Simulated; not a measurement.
```yaml
crystal:
  periodic: [false, false, false]
  atoms:
    - {symbol: C, position_ang: [-1.087586, 0.460236, 1.448958]}
    - {symbol: C, position_ang: [0.114092, 0.289502, 0.706163]}
    - {symbol: F, position_ang: [1.266383, 0.608780, 1.102725]}
    - {symbol: Si, position_ang: [-0.258486, -0.468690, -0.473229]}
    - {symbol: S, position_ang: [0.805597, 0.426887, -2.620753]}
    - {symbol: H, position_ang: [-0.710970, 1.356975, 2.751185]}
    - {symbol: H, position_ang: [-1.741205, 0.137165, 1.335365]}
    - {symbol: H, position_ang: [0.919689, -1.995731, -0.809846]}
    - {symbol: H, position_ang: [-1.460969, -1.255198, -1.161720]}
    - {symbol: H, position_ang: [1.889444, 0.401991, -2.201119]}
basis:
  gaussian: {orbitals: def2-mTZVPP}
hamiltonian: {xc: {name: B2PLYP}}
kpoints: {mp_grid: {grid: [2, 2, 2]}}
output: {forces: true}
```

```sh
$ dft run in.yaml --threads 4 --pin off --events-out ev --progress --plain --max-ram 10444MiB
```

Output, abridged:

```
Error: invalid value for `basis.gaussian`: such a run doesn't read kpoints; remove what it names
```

In this input the input holds a key that doesn't belong there. The program refused the input.
